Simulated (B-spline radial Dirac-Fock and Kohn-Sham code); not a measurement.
# The K-LL Auger spectrum of Hs³⁺

System: Hs³⁺ in the configuration [Rn] 5f14 6d4 7s1 (predicted ground configuration).

Level of theory: multi-electron Dirac-Fock with separately optimised hole states, Breit and Lamb-shift corrections added in first order; a radial atomic solver. The two-hole levels come from diagonalising the Coulomb interaction among the jj configurations; intensities are independent-particle Coulomb rates. Kinetic energies are from the vacuum level. Electron correlation is not included. Open outer shells are spectators and are not coupled to the holes. The rates lack the Breit term, which in heavy atoms raises K-L1L1 and K-L1L2. Labels follow the leading weight; the literature often keeps the label of the LS limit.

| kinetic energy (eV) | J | leading jj holes (weight) | leading LS term (weight) | intensity (%) |
| --- | --- | --- | --- | --- |
| 103011.4 | 0 | L1L1 (1.00) | ¹S0 (1.00) | 20.2 |
| 104063.8 | 1 | L1L2 (1.00) | ³P1 (0.66) | 31.8 |
| 104130.3 | 0 | L1L2 (1.00) | ³P0 (1.00) | 7.0 |
| 104965.3 | 0 | L2L2 (1.00) | ³P0 (0.66) | 2.0 |
| 112795.4 | 1 | L1L3 (1.00) | ¹P1 (0.66) | 8.0 |
| 112933.3 | 2 | L1L3 (1.00) | ³P2 (1.00) | 3.1 |
| 113844.3 | 2 | L2L3 (1.00) | ¹D2 (0.67) | 22.3 |
| 113880.9 | 1 | L2L3 (1.00) | ³P1 (1.00) | 0.3 |
| 122560.6 | 0 | L3L3 (1.00) | ¹S0 (0.66) | 0.3 |
| 122640.3 | 2 | L3L3 (1.00) | ³P2 (0.67) | 5.0 |

The strongest line, by its leading LS label ³P1, lies at 104063.8 eV. The mean weight of the leading component is 1.00 in jj and 0.80 in LS coupling, so jj labels describe these levels better.

Values without a named source are computed, but for edge energies of neutral atoms, which are taken from tables.
